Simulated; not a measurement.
`C[SiH](C)C` + HI → `C[SiH](C)I` + CH₄  (ligand exchange at the Si–C bond)

Computed with an electronic-structure code on PBE0-D4/def2-TZVP structures; ΔE is electronic, products minus reactants. CCSD(T)/CBS adds triple-zeta CCSD(T) − MP2 to the extrapolated MP2 energy (def2 sets, frozen cores). This one scheme is used for every species. Functionals use def2-TZVPP. B3LYP here is the variant with VWN-RPA as its local correlation; programs differ in this. HSE06 is defined as in plane-wave codes. def2 core potentials past Kr. For I outer-core shells are correlated without core-valence functions, which leaves a few kJ/mol of doubt a bond.

| level | ΔE (kJ/mol) | difference from CCSD(T)/CBS |
| --- | --- | --- |
| LDA (SPW92) | -97.1 | 10.6 |
| PBE-D4 | -103.9 | 3.8 |
| revPBE-D4 | -101.1 | 6.6 |
| BLYP-D4 | -101.0 | 6.7 |
| r2SCAN-D4 | -105.6 | 2.1 |
| B97M-V | -99.8 | 7.9 |
| PBE0-D4 | -106.1 | 1.6 |
| r2SCANh-D4 | -106.4 | 1.3 |
| r2SCAN0-D4 | -107.5 | 0.2 |
| HSE06-D4 | -106.6 | 1.1 |
| BHLYP-D4 | -108.7 | -1.0 |
| CAM-B3LYP-D4 | -99.0 | 8.7 |
| ωB97X-V | -102.0 | 5.7 |
| B2PLYP | -103.9 | 3.8 |
| PBE-QIDH | -108.1 | -0.4 |
| PBE | -102.5 | 5.2 |
| revPBE | -103.3 | 4.4 |
| BLYP | -98.8 | 8.9 |
| PBE0 | -104.7 | 3.0 |
| B3LYP | -100.8 | 6.9 |
| r2SCANh | -106.3 | 1.4 |
| r2SCAN0 | -107.3 | 0.4 |
| HSE06 | -105.0 | 2.7 |
| BHLYP | -103.1 | 4.6 |
| CAM-B3LYP | -97.1 | 10.6 |
| LC-ωPBE | -99.6 | 8.1 |
| RPA@PBE/def2-TZVPP | -93.2 | 14.5 |
| HF/def2-SVP | -105.6 | 2.1 |
| MP2/def2-SVP | -104.3 | 3.4 |
| CCSD/def2-SVP | -96.9 | 10.8 |
| CCSD(T)/def2-SVP | -96.8 | 10.9 |
| HF/def2-TZVPP | -107.5 | 0.2 |
| MP2/def2-TZVPP | -110.2 | -2.5 |
| SCS-MP2/def2-TZVPP | -105.7 | 2.0 |
| CCSD/def2-TZVPP | -98.3 | 9.4 |
| CCSD(T)/def2-TZVPP | -99.1 | 8.6 |
| HF/def2-QZVPP | -107.3 | 0.4 |
| HF/CBS(def2) | -107.3 | 0.4 |
| MP2/CBS(def2) | -118.8 | -11.1 |
| CCSD/CBS(def2) | -106.9 | 0.8 |
| CCSD(T)/CBS | -107.7 | 0 |

Largest T1 diagnostic among the species: 0.009.

At CCSD(T), def2-SVP lies +10.9 kJ/mol from the extrapolated value and def2-TZVPP +8.6 kJ/mol. From BLYP to BHLYP (50 % exact exchange), in def2-TZVPP and without D4, ΔE moves by −4.4 kJ/mol.

CCSD(T)/CBS has its own doubt, a few kJ/mol and more with outer-core shells, so smaller differences from it don't rank the levels.

Wall-clock times of runs on species here (2 to 14 atoms): BLYP-D4/def2-TZVPP single point (4 runs), 0.25 to 3.3 s each on 2 to 4 threads; BHLYP-D4/def2-TZVPP single point (4 runs), 0.25 to 4.8 s each on 2 to 4 threads; r2SCAN0-D4/def2-TZVPP single point (4 runs), 0.5 to 8 s each on 2 to 4 threads; CCSD(T)/def2-QZVPP single point (2 runs), 2.6 to 4.8 s each on 2 threads; B97M-V/def2-TZVPP single point (4 runs), 0.9 to 15 s each on 2 to 4 threads; CCSD(T)/def2-TZVPP single point (4 runs), 0.55 s to 3.9 min each on 2 to 4 threads. The processor was Arm Neoverse V2 (where recorded). Some hosts were shared, and the program was a development build.
